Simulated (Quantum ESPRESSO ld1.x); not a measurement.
All-electron atom: Cm1.4+ in [Rn] 5f7 7s(up 1, down 0.6) (fractional occupations, a model configuration). Method: scalar-relativistic Kohn-Sham, LDA (Slater exchange, Perdew-Zunger correlation), spin-polarised, spherical densities, point nucleus; open shells are filled with parallel spins first; computed with ld1.x of Quantum ESPRESSO 7.5.

Radial electron density D(r) = 4 pi r^2 rho(r):

r (bohr),D(r) (e/bohr),spin D(r)
0.0008381,22.52,0.000256
0.0009835,27.49,0.000310
0.001154,33.38,0.000373
0.001344,39.94,0.000441
0.001577,47.91,0.000522
0.00185,57.01,0.000610
0.002154,66.68,0.000698
0.002528,77.80,0.000791
0.002967,89.62,0.000878
0.003481,101.7,0.000949
0.004053,112.9,0.000991
0.004756,123.7,0.000994
0.005581,132.4,0.000940
0.006497,138.1,0.000824
0.007625,140.7,0.000629
0.008948,139.5,0.000365
0.0105,135.1,0.0000616
0.01222,129.3,-0.000218
0.01435,124.1,-0.000434
0.01683,122.9,-0.000503
0.0196,128.0,-0.000405
0.023,140.8,-0.000188
0.02699,159.4,-0.0000434
0.03167,178.3,-0.000253
0.03687,189.7,-0.000895
0.04327,189.2,-0.00145
0.05078,176.4,0.000490
0.05911,160.3,0.00991
0.06937,151.4,0.0385
0.0814,158.5,0.104
0.09553,175.8,0.233
0.1112,185.4,0.439
0.1305,173.9,0.760
0.1531,144.4,1.16
0.1783,120.7,1.54
0.2092,118.2,1.75
0.2455,131.5,1.62
0.2881,134.6,1.08
0.3354,114.5,0.403
0.3936,80.66,-0.0104
0.4619,55.55,0.381
0.5378,46.83,1.68
0.6311,44.62,3.71
0.7406,39.52,5.67
0.8691,30.72,6.77
1.012,22.86,6.72
1.187,17.08,5.68
1.393,12.91,4.12
1.622,9.322,2.66
1.903,5.922,1.50
2.234,3.394,0.807
2.621,1.891,0.457
3.052,1.142,0.288
3.581,0.6951,0.173
4.202,0.3885,0.0890
4.892,0.1854,0.0373
5.741,0.06487,0.0109
6.737,0.01627,0.00212
7.906,0.002790,0.000250
9.204,0.0003510,0.0000163

D(r) has 4 maxima, at r = 0.00781, 0.0396, 0.112, 0.272 bohr, and minima at 0.0162, 0.0705, 0.196 bohr, inside which lie 1.83, 10.82, 30.24 electrons.

The calculation behind this took 1.7 s (wall time) on one thread (processor not recorded).
